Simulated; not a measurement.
Q: The mean radii <r> (bohr) of the occupied orbitals of an atom or ion are listed with their occupations. All-electron calculation, non-relativistic Kohn-Sham, LDA (Slater exchange, Perdew-Wang correlation), spin-unpolarised, spherical densities, point nucleus. Program: a radial shooting solver on a logarithmic mesh with Libxc functionals.

| orbital | occ. | <r> |
|---|---|---|
| 1s | 2 | 0.01349 |
| 2s | 2 | 0.05605 |
| 2p | 6 | 0.04715 |
| 3s | 2 | 0.1375 |
| 3p | 6 | 0.1298 |
| 3d | 10 | 0.1116 |
| 4s | 2 | 0.2838 |
| 4p | 6 | 0.2806 |
| 4d | 10 | 0.2716 |
| 4f | 14 | 0.2499 |
| 5s | 2 | 0.5542 |
| 5p | 6 | 0.5670 |
| 5d | 10 | 0.5977 |
| 5f | 14 | 0.6800 |
| 6s | 2 | 1.162 |
| 6p | 6 | 1.263 |
| 6d | 10 | 1.667 |
| 7s | 2 | 3.358 |

Name the element and its charge.

A: Z = 112, copernicium, charge 0: Cn in [Rn] 5f14 6d10 7s2. The 1s radius gives Z: for a bare nucleus <r> = 1.5/Z, 0.01339 bohr for Z = 112, and screening makes it slightly larger (0.01349 here). The occupations add up to 112, and the charge is Z minus that.

Time and hardware: the run behind this took 0.15 s of wall time on one thread (processor not recorded).
